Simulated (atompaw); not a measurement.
**Building the PAW (atompaw) potential for Th (Z = 90) (LDA (PW92), scalar-relativistic).**

atompaw 4.2.0.5 was run on this input:

```
Th 90
LDA-PW scalarrelativistic loggrid 2001 logderivrange -5 5 251
7 7 6 5 0 0
7 0 1
7 1 0
6 2 3
5 3 0
0 0 0
c
c
c
c
c
v
v
c
c
c
c
v
v
c
c
c
v
c
v
3
3.00 2.20 2.60 1.65
n
n
y
1.9
n
y
0.1
n
custom rrkj gramschmidtortho sinc
4 0.5 troulliermartins
2.20
2.45
2.80
3.00
3.00
3.00
1.70
3.00
PWSCFOUT
UPFDX 0.0125d0 UPFXMIN -7.d0 UPFZMESH 90.d0
END
```

Command:

```bash
atompaw < Th.input > Th.log
```

The program printed (summary file):

```
[... start of the log left out ...]
         rc =    3.0207180299907508
        irc =         1528
   rc_shape =    2.2117117511508693
    rc_vloc =    2.6117537974795479
    rc_core =    1.6533735335742374
   Vloc: Norm-conserving Troullier-Martins with l= 4;e=   5.0000E-01
   Projector type: RRKJ pseudization + Gram-Schmidt ortho.
   Sinc^2 compensation charge shape zeroed at   2.2117E+00

 Number of basis functions     8
 No.   n  nodes  l      Energy         Cp coeff         Occ
  1    6    5    0   -0.3320003E+01  0.1000000E+01  0.2000000E+01
  2    7    6    0   -0.3098828E+00  0.2791769E-01  0.1000000E+01
  3    6    4    1   -0.1658876E+01  0.1000000E+01  0.6000000E+01
  4    7    5    1   -0.8696504E-01 -0.1503780E+00  0.0000000E+00
  5    6    3    2   -0.1952168E+00  0.1000000E+01  0.3000000E+01
  6  999    4    2    0.1900000E+01 -0.1145992E+00  0.0000000E+00
  7    5    1    3   -0.2242012E+00  0.1000000E+01  0.0000000E+00
  8  999    2    3    0.1000000E+00  0.5131024E+00  0.0000000E+00

 Eigenvalues of overlap operator (in the basis of projectors):
    1       -1.36807925E-02
    2        3.93202996E-02
    3        1.10252677E-01
    4        3.74419092E-01
    5        6.32549475E-01
    6        1.95011713E+00
    7        3.29508470E+00
    8        6.25804147E+00

The overlap operator has at least one negative eigenvalue!
It might be not positive definite...
Program is stopping.
This probably means that your projectors are too similar
or that your PAW basis is incomplete.
Advice: try to change your input parameters (f.i. : reference energies).
```

The run stopped because the overlap operator built from these waves and projectors is not positive definite.

The run took about 13 s on one core of a shared server CPU.
